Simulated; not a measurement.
Species: Ho IV. Configuration: [Kr] 4d10 4f10 5s1.5 5p6 5f0.5 (fractional occupations, a model configuration).

Calculated with a radial shooting solver on a logarithmic mesh with Libxc functionals: Dirac Kohn-Sham, RPBE, spin-unpolarised, spherical densities, finite nucleus; open shells fill j = l - 1/2 first; Fermi nuclear charge, rms radius 5.2022 fm.

Energy parts (hartree):
total: -12624.8346
kinetic: 13888.7201
electron-nucleus: -31094.4216
Hartree: 4851.8382
exchange-correlation: -270.9712

Orbitals (lengths in bohr, moments of r in powers of bohr; r(max) is where P^2 peaks):
orbital	occ.	eigenvalue (hartree)	<r^4>	<r>	r(max)	small-component weight
1s1/2	2	-2038.242	9.257e-07	0.02074	0.01311	6.27e-02
2s1/2	2	-341.9106	0.0001441	0.08753	0.07479	1.40e-02
2p1/2	2	-325.4916	0.00008844	0.07290	0.05625	1.40e-02
2p3/2	4	-294.0042	0.0001195	0.08007	0.06237	1.29e-02
3s1/2	2	-77.45648	0.005496	0.2294	0.2115	4.48e-03
3p1/2	2	-70.27082	0.004948	0.2191	0.1990	4.43e-03
3p3/2	4	-63.69400	0.006194	0.2326	0.2118	4.11e-03
3d3/2	4	-51.37588	0.004386	0.2054	0.1675	3.99e-03
3d5/2	6	-49.93907	0.004700	0.2096	0.1711	3.90e-03
4s1/2	2	-16.42343	0.1341	0.5184	0.4841	1.44e-03
4p1/2	2	-13.56821	0.1509	0.5281	0.4868	1.36e-03
4p3/2	4	-12.09115	0.1891	0.5588	0.5140	1.24e-03
4d3/2	4	-7.38887	0.2632	0.5885	0.5178	1.07e-03
4d5/2	6	-7.12006	0.2831	0.5993	0.5266	1.03e-03
4f5/2	6	-1.48405	1.501	0.7714	0.5174	6.44e-04
4f7/2	4	-1.44525	1.607	0.7827	0.5224	6.31e-04
5s1/2	1.5	-3.10225	4.409	1.244	1.123	3.09e-04
5p1/2	2	-2.29817	6.906	1.376	1.216	2.52e-04
5p3/2	4	-2.08958	8.838	1.464	1.293	2.24e-04
5d3/2	0	-1.03785	35.37	2.007	1.659	1.18e-04
5d5/2	0	-1.01729	38.03	2.046	1.691	1.14e-04
5f5/2	0.5	-0.39854	797.6	4.498	4.002	2.53e-05
5f7/2	0	-0.39772	807.0	4.514	4.020	2.55e-05
6s1/2	0	-0.93655	134.0	2.959	2.740	6.44e-05
6p1/2	0	-0.74570	234.8	3.398	3.120	5.05e-05
6p3/2	0	-0.71071	279.8	3.555	3.267	4.72e-05
6f5/2	0	-0.23877	7492	7.962	8.309	1.59e-05
6f7/2	0	-0.23826	7557	7.980	8.328	1.60e-05

The highest occupied level is 5f5/2 at -10.845 eV. The configuration is held as typed, so some empty levels lie below it. The density falls to 0.001 e/bohr^3 at r = 3.54 bohr.

The calculation behind this took 0.18 s of wall time on one thread (processor not recorded).
